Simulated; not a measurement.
Reaction (ligand exchange at a Ge–O bond): `FC[O][GeH3]` + HCl → `[Cl][GeH3]` + `OCF`

Gas-phase electronic energies from the program, PBE0-D4/def2-TZVP geometries. CBS: MP2 limit from def2 TZ/QZ plus the TZ coupled-cluster correction, frozen cores. This one scheme is used for every species. DFT in def2-TZVPP. B3LYP here is the variant with VWN-RPA as its local correlation; programs differ in this. HSE06 is defined as in plane-wave codes. For Ge outer-core shells are correlated without core-valence functions, which leaves a few kJ/mol of doubt a bond. Scalar relativity is left out up to krypton. One conformer a species, not always the lowest.

| level | ΔE (kcal/mol) | difference from CCSD(T)/CBS |
| --- | --- | --- |
| PBE-D4 | -12.2 | -1.3 |
| revPBE-D4 | -11.8 | -0.9 |
| BLYP-D4 | -10.5 | 0.4 |
| r2SCAN-D4 | -11.6 | -0.7 |
| B97M-V | -11.3 | -0.4 |
| PBE0-D4 | -12.9 | -2.0 |
| B3LYP-D4 | -11.3 | -0.4 |
| r2SCANh-D4 | -12.0 | -1.1 |
| r2SCAN0-D4 | -12.5 | -1.6 |
| BHLYP-D4 | -11.9 | -1.0 |
| CAM-B3LYP-D4 | -10.7 | 0.2 |
| ωB97X-V | -11.2 | -0.3 |
| ωB97M-V | -11.6 | -0.7 |
| B2PLYP | -11.3 | -0.4 |
| PBE-QIDH | -12.4 | -1.5 |
| PBE | -12.7 | -1.8 |
| revPBE | -13.3 | -2.4 |
| BLYP | -11.7 | -0.8 |
| r2SCAN | -11.8 | -0.9 |
| r2SCANh | -12.2 | -1.3 |
| r2SCAN0 | -12.7 | -1.8 |
| HSE06 | -13.5 | -2.6 |
| CAM-B3LYP | -11.2 | -0.3 |
| LC-ωPBE | -12.0 | -1.1 |
| RPA@PBE/def2-TZVPP | -9.1 | 1.8 |
| HF/def2-SVP | -13.0 | -2.1 |
| MP2/def2-SVP | -9.3 | 1.6 |
| CCSD/def2-SVP | -9.5 | 1.4 |
| CCSD(T)/def2-SVP | -9.1 | 1.8 |
| HF/def2-TZVPP | -13.1 | -2.2 |
| MP2/def2-TZVPP | -10.5 | 0.4 |
| SCS-MP2/def2-TZVPP | -10.2 | 0.7 |
| CCSD/def2-TZVPP | -10.5 | 0.4 |
| CCSD(T)/def2-TZVPP | -10.1 | 0.8 |
| HF/def2-QZVPP | -13.0 | -2.1 |
| MP2/def2-QZVPP | -10.9 | 0.0 |
| SCS-MP2/def2-QZVPP | -10.7 | 0.2 |
| HF/CBS(def2) | -13.0 | -2.1 |
| MP2/CBS(def2) | -11.3 | -0.4 |
| CCSD/CBS(def2) | -11.3 | -0.4 |
| CCSD(T)/CBS | -10.9 | 0 |

Largest T1 diagnostic among the species: 0.012.

From r2SCAN to r2SCAN0 (25 % exact exchange), in def2-TZVPP and without D4, ΔE moves by −0.8 kcal/mol. Leaving LDA and LC-ωPBE aside and taking each functional with its dispersion term where it has one, the values, not all of them listed here, spread over 2.5 kcal/mol, from HSE06-D4 to BLYP-D4. LDA lies +1.5 kcal/mol from PBE without D4.

CCSD(T)/CBS has its own doubt, a few kJ/mol and more with outer-core shells, so smaller differences from it don't rank the levels.

Wall-clock times of runs on species here (2 to 9 atoms): CCSD(T)/def2-SVP single point (4 runs), 0.1 to 4.3 s each on 2 to 4 threads; CCSD(T)/def2-QZVPP single point, 0.95 s on 2 threads; CAM-B3LYP-D4/def2-TZVPP single point (4 runs), 0.25 to 2.1 s each on 2 to 4 threads; LC-wPBE/def2-TZVPP single point, 1.7 s on 4 threads; wB97M-V/def2-TZVPP single point (4 runs), 0.8 to 6 s each on 2 to 4 threads; PBE0-D4/def2-TZVP vibrational analysis (4 runs), 1.5 to 74 s each on 2 to 4 threads. The processor was AMD EPYC 7B13 (where recorded). Some hosts were shared with other jobs. The program was a development build.
